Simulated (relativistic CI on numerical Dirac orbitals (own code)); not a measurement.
Calculated levels, Ds61+

Computed by Dirac-Coulomb-Breit CI, KLI orbitals optimised for each configuration, model QED, unscaled Slater integrals (own radial code, finite nucleus).

CI space (outside the closed core [Ar] 3d10): 4s2.4p6.4d10.4f3, 4s2.4p6.4d9.4f4, 4s2.4p6.4d10.4f2.5s, 4s2.4p5.4d10.4f4, 4s2.4p6.4d10.4f2.5p, 4s2.4p6.4d10.4f.5s2, 4s.4p6.4d10.4f4, 4s2.4p6.4d9.4f3.5s, 4s2.4p6.4d10.4f.5s.5p, 4s2.4p6.4d10.4f2.5d, 4s2.4p6.4d9.4f2.5s2, 4s2.4p6.4d10.4f2.6s, 4s.4p6.4d10.4f2.5s2. Levels of other configurations are missing.

The lowest level is 4s2.4p6.4d10.4f3 4I°_9/2, with 55 % of that term; Hund's rules for 4s2.4p6.4d10.4f3 give 4I° with J = 9/2, in agreement.

```
No.     Configuration  Term     J   E (eV)    %  Landé g  Lifetime (s)
  1  4s2.4p6.4d10.4f3   4I°   9/2    0.000   55    0.819              
  2  4s2.4p6.4d10.4f3   2D°   3/2   10.444   45    0.812              
  3  4s2.4p6.4d10.4f3   2F°   5/2   17.284   39    0.813      1.84e-02
  4  4s2.4p6.4d10.4f3   4I°  11/2   37.934   85    0.975      1.25e-06
  5  4s2.4p6.4d10.4f3   2G°   9/2   43.070   35    0.984      2.13e-06
  6  4s2.4p6.4d10.4f3   2K°  13/2   46.897   60    0.988      2.31e-04
  7  4s2.4p6.4d10.4f3   4F°   5/2   47.281   63    0.998      2.24e-06
  8  4s2.4p6.4d10.4f3   2G°   7/2   47.656   54    0.979      7.81e-06
  9  4s2.4p6.4d10.4f3   4S°   3/2   47.715   34    1.234      2.37e-06
 10  4s2.4p6.4d10.4f3   2L°  15/2   51.481   53    1.002      2.98e-03
 11  4s2.4p6.4d10.4f3   4G°   7/2   52.727   56    1.061      1.82e-06
 12  4s2.4p6.4d10.4f3   4D°   5/2   55.445   38    1.073      1.95e-06
 13  4s2.4p6.4d10.4f3   4D°   1/2   55.508   66    0.213      2.77e-06
 14  4s2.4p6.4d10.4f3   4D°   3/2   55.608   42    1.030      5.45e-06
 15  4s2.4p6.4d10.4f3   2I°  11/2   55.708   45    1.026      4.37e-05
 16  4s2.4p6.4d10.4f3   2H°   9/2   60.031   40    1.047      7.48e-05
 17  4s2.4p6.4d10.4f3   2F°   7/2   76.237   41    1.182      1.04e-05
 18  4s2.4p6.4d10.4f3   4I°  13/2   79.723   74    1.055      7.98e-07
 19  4s2.4p6.4d10.4f3   2H°   9/2   85.268   41    1.065      9.70e-07
 20  4s2.4p6.4d10.4f3   4I°  15/2   86.538   46    1.070      1.75e-06
 21  4s2.4p6.4d10.4f3   2H°  11/2   86.745   64    1.095      1.70e-06
 22  4s2.4p6.4d10.4f3   4F°   7/2   87.200   51    1.070      1.06e-06
 23  4s2.4p6.4d10.4f3   4S°   3/2   88.747   42    1.292      1.04e-06
 24  4s2.4p6.4d10.4f3   2D°   5/2   91.843   66    1.163      1.67e-06
 25  4s2.4p6.4d10.4f3   4G°   9/2   91.967   52    1.108      1.09e-06
 26  4s2.4p6.4d10.4f3   2I°  11/2   94.535   39    1.073      1.95e-06
 27  4s2.4p6.4d10.4f3   2P°   1/2   94.550   66    0.427      1.67e-06
 28  4s2.4p6.4d10.4f3   2I°  13/2   95.010   84    1.044      2.96e-06
 29  4s2.4p6.4d10.4f3   2L°  17/2   96.095  100    1.048      3.23e-06
 30  4s2.4p6.4d10.4f3   2D°   3/2   97.611   45    0.994      9.28e-07
 31  4s2.4p6.4d10.4f3   2F°   5/2   99.367   47    0.964      7.77e-07
 32  4s2.4p6.4d10.4f3   4D°   7/2  101.562   43    1.203      1.43e-06
 33  4s2.4p6.4d10.4f3   2G°   9/2  105.368   70    1.054      2.51e-06
 34  4s2.4p6.4d10.4f3   2G°   7/2  109.251   46    1.034      2.32e-06
 35  4s2.4p6.4d10.4f3   2F°   5/2  121.608   66    0.956      1.47e-06
 36  4s2.4p6.4d10.4f3   2K°  15/2  124.083   46    1.105      7.99e-07
 37  4s2.4p6.4d10.4f3   2G°   9/2  129.032   49    1.121      7.74e-07
 38  4s2.4p6.4d10.4f3   2H°  11/2  132.665   50    1.122      7.68e-07
 39  4s2.4p6.4d10.4f3   2D°   3/2  133.414   43    1.109      7.50e-07
 40  4s2.4p6.4d10.4f3   2F°   5/2  144.905   46    1.047      7.55e-07
 41  4s2.4p6.4d10.4f3   2F°   7/2  150.286   61    1.113      5.86e-07
 42   4s2.4p6.4d9.4f4    4H   9/2  392.212   21    0.953      1.14e-10
 43   4s2.4p6.4d9.4f4    4H   7/2  395.287   21    0.853      1.43e-10
 44   4s2.4p6.4d9.4f4    4I  11/2  397.882   20    0.948      2.48e-10
 45   4s2.4p6.4d9.4f4    4G   5/2  398.988   24    0.780      1.38e-10
 46   4s2.4p6.4d9.4f4    4F   3/2  400.562   30    0.629      6.01e-10
 47   4s2.4p6.4d9.4f4    4P   1/2  401.686   36    1.675      1.11e-10
 48   4s2.4p6.4d9.4f4    2K  13/2  403.498   22    0.954      3.00e-09
 49   4s2.4p6.4d9.4f4    4F   3/2  403.806   21    0.922      1.43e-10
 50   4s2.4p6.4d9.4f4    4F   5/2  404.932   17    1.101      1.40e-10
 51   4s2.4p6.4d9.4f4    2G   9/2  407.790   18    1.025      2.41e-09
 52   4s2.4p6.4d9.4f4    2F   7/2  412.399   17    1.067      4.02e-10
 53   4s2.4p6.4d9.4f4    6I  11/2  426.889   26    1.082      1.17e-10
 54   4s2.4p6.4d9.4f4    4D   5/2  427.750   18    1.205      7.23e-10
 55   4s2.4p6.4d9.4f4    4F   9/2  430.583   19    1.134      8.95e-11
 56   4s2.4p6.4d9.4f4    6K  13/2  430.810   25    1.062      1.65e-10
 57   4s2.4p6.4d9.4f4    4I   9/2  432.115   30    0.951      9.03e-11
 58   4s2.4p6.4d9.4f4    6P   3/2  433.118   28    1.796      1.45e-10
 59   4s2.4p6.4d9.4f4    4F   7/2  433.413   20    1.196      8.16e-11
 60   4s2.4p6.4d9.4f4    6F   5/2  433.713   24    1.288      1.21e-10
 61   4s2.4p6.4d9.4f4    4K  15/2  434.355   23    1.052      2.75e-10
 62   4s2.4p6.4d9.4f4    4H   7/2  435.024   25    0.897      5.06e-11
 63   4s2.4p6.4d9.4f4    4G   5/2  435.447   26    0.781      7.71e-11
 64   4s2.4p6.4d9.4f4    4K  11/2  436.250   36    0.951      2.19e-10
 65   4s2.4p6.4d9.4f4    2I  13/2  436.334   21    1.027      8.90e-11
 66   4s2.4p6.4d9.4f4    4H   7/2  437.164   31    0.927      5.63e-11
 67   4s2.4p6.4d9.4f4    4L  17/2  437.257   25    1.050      1.12e-10
 68   4s2.4p6.4d9.4f4    4M  19/2  437.423   24    1.039      1.64e-08
 69   4s2.4p6.4d9.4f4    2N  21/2  437.694   31    1.033              
 70   4s2.4p6.4d9.4f4    4L  15/2  438.974   26    1.045      1.47e-10
```

Energies count from the lowest computed level; ° marks odd parity; lifetimes are radiative, by E1, M1, E2, M2 decay to levels of this space only; some are left blank where a channel outside the calculation adds to the decay or the decay crosses a small, uncertain gap.

The mean weight of the leading LS term, summed over parents, in these 70 levels is 41 %, and that of the leading jj configuration (from the same eigenvectors) 97 %, so jj coupling describes them better and the LS labels are nominal.

At this charge energies of transitions that change n are usually good to better than 1 %, and those within a shell (Δn = 0) to a few per cent.

LS names give the leading component of a level, which can be under half, so a name can repeat, a term be missing and a line seem to break the LS rules.

Run time: the calculation behind this took 3.2 s of wall time on one thread (processor not recorded).
